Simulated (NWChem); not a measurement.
|  | SMILES | formula | geometry optimised at |
|---|---|---|---|
| A | [F][Be][O][SiH3] | BeSiH3OF | PBE0/def2-SVP |
| B | [NH2][Mg][O][SiH3] | MgSiNH5O | PBE0/def2-SVP |
| C | [O]([Zn][F])[SiH3] | ZnSiH3OF | PBE0/def2-SVP |
| D | F[Te]O[SiH3] | SiH3TeOF | PBE0/def2-SVP |

Problem. Rank by lowest singlet excitation energy, lowest first, as NWChem gives it at CAM-B3LYP/def2-SVPD, TDA; def2 core potentials past Kr. Flexible species stand in one conformer each, which need not be the lowest.

Solution. D (2.46 eV), B (4.27 eV), C (5.77 eV), A (7.33 eV)
